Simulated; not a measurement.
CClF3, charge -1, doublet, at the geometry of the source list (a state made from the parent by changing its charge; the spin is typed, not shown lowest) (a gas-phase anion, which may not be bound at this level); SVWN5/def2-SVP.

This input is right and runs as meant.

Here is a job for the program.
Input:
```yaml
crystal:
  periodic: [false, false, false]
  atoms:
    - {symbol: F, position_ang: [-0.57610000, -0.63500000, -1.04370000]}
    - {symbol: C, position_ang: [-0.07440000, -0.00180000, 0.00350000]}
    - {symbol: F, position_ang: [-0.57130000, 1.22370000, 0.02310000]}
    - {symbol: F, position_ang: [-0.47540000, -0.62840000, 1.09700000]}
    - {symbol: Cl, position_ang: [1.69720000, 0.04150000, -0.08000000]}
basis:
  gaussian:
    orbitals: def2-SVP
hamiltonian:
  xc: {name: SVWN5}
total_charge: -1
magnetization: {spin_polarized: true, initial_magnetization: 1}
```

It converges to -793.60035 Eh.

Edit:
```diff
 magnetization: {spin_polarized: true, initial_magnetization: 1}
+accuracy: tight
```

**Question.** What happens when this is run?

**Answer.** accuracy has a value that isn't offered. The program stops before any SCF cycle: `Error: YAML parse error: error: line 16 column 1: unknown variant 'tight', expected one of low, medium, high`.

Edit:
```diff
-    - {symbol: F, position_ang: [-0.47540000, -0.62840000, 1.09700000]}
+    - {symbol: F, position_ang: [-0.19470000, -0.18978000, 0.33155000]}
```

**Question.** What happens when this is run?

**Answer.** Two atoms were placed far too close. The run ends without an error, but with the wrong result: -780.98340 Eh against -793.60035 Eh for the correct input (12.62 Eh).

Edit:
```diff
 total_charge: -1
-magnetization: {spin_polarized: true, initial_magnetization: 1}
```

**Question.** Predict the outcome of the edited job.

**Answer.** The magnetization block was left out for an open shell. The run ends without an error, but with the result of another method (restricted open-shell): -793.59983 Eh against -793.60035 Eh for the correct input (0.323 kcal/mol).

Edit:
```diff
   xc: {name: SVWN5}
-total_charge: -1
+total_charge: -1.5
 magnetization: {spin_polarized: true, initial_magnetization: 1}
```

**Question.** What does the program do after this edit?

**Answer.** The charge isn't a whole number. The program stops before any SCF cycle: `Error: invalid value for 'total_charge': a molecule in open space takes a whole number`.
